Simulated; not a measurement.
Consider the formal hydrolysis of a B–Zn bond: `C[B](C)[ZnH]` + H₂O → `CB(C)O` + `[ZnH2]`.

Calculated with an electronic-structure code (gas phase, PBE0-D4/def2-TZVP geometries, no zero-point term in ΔE). CCSD(T)/CBS adds triple-zeta CCSD(T) − MP2 to the extrapolated MP2 energy (def2 sets, frozen cores). This one scheme is used for every species. Functionals use def2-TZVPP. B3LYP here is the variant with VWN-RPA as its local correlation; programs differ in this. Scalar relativity is left out up to krypton. Each species was taken in one conformer, which may not be the lowest.

`C[B](C)[ZnH]`:

```xyz
11

C     0.829    0.464   -1.152
B     0.092   -0.121    0.100
C    -0.978    0.760    0.831
Zn    0.403   -2.116    0.682
H     1.838    0.080   -1.322
H     0.243    0.112   -2.017
H     0.841    1.558   -1.207
H    -1.947    0.452    0.403
H    -0.884    1.837    0.656
H    -1.077    0.574    1.903
H     0.642   -3.601    1.122
```

H₂O:

```xyz
3

O     0.251   -0.125   -0.270
H     0.145    0.770    0.058
H    -0.396   -0.645    0.212
```

`CB(C)O`:

Z-matrix (Å, degrees):
```
C
B 1 1.569
H 1 1.091 2 112.9
H 1 1.097 2 109.3 3 119.9
H 1 1.094 2 111.9 3 -123.4
C 2 1.576 1 122.0 3 167.9
O 2 1.364 1 116.9 3 -11.9
H 6 1.094 2 111.5 1 45.5
H 6 1.094 2 114.6 1 168.7
H 6 1.097 2 109.2 1 -70.9
H 7 0.961 2 112.9 1 -178.5
```

`[ZnH2]`:

```xyz
3

Zn    0.000    0.000    0.000
H    -0.273   -0.943   -1.193
H     0.273    0.943    1.193
```

```csv
level,ΔE (eV)
revPBE-D4,-1.72
BLYP-D4,-1.80
B3LYP-D4,-1.85
ωB97X-V,-1.87
r2SCAN,-1.87
PBE0,-1.80
CCSD(T)/def2-SVP,-2.03
HF/def2-QZVPP,-2.05
```

Question: What does CCSD(T)/CBS give? (Best estimate.)

Answer: Computed: -1.76 eV. The listed levels differ from it by 0.04, -0.04, -0.09, -0.11, -0.11, -0.04, -0.27, -0.29 eV.

Largest T1 diagnostic among the species: 0.016.

In def2-TZVPP, CCSD(T) changes the Hartree–Fock value by +0.21 eV (the triples alone add +0.02 eV) and MP2 by +0.21 eV. From BLYP to BHLYP (50 % exact exchange), in def2-TZVPP and without D4, ΔE moves by −0.13 eV. At CCSD(T), def2-SVP lies −0.27 eV from the extrapolated value and def2-TZVPP −0.08 eV.

Wall times of runs on species here (3 to 11 atoms): CCSD(T)/def2-QZVPP single point, 1.4 s on 2 threads; BLYP-D4/def2-TZVPP single point (4 runs), 0.2 to 3.4 s each on 2 to 4 threads; PBE0-D4/def2-TZVPP single point (4 runs), 0.2 to 3.4 s each on 2 to 4 threads; wB97X-V/def2-TZVPP single point (4 runs), 0.5 to 9 s each on 2 to 4 threads; MP2/def2-QZVPP single point, 32 s on 2 threads; PBE0-D4/def2-TZVP vibrational analysis (4 runs), 0.8 s to 3.3 min each on 2 to 4 threads. The processor was Arm Neoverse V2 (where recorded). Some hosts were shared, so the times are rough. The program was a development build.
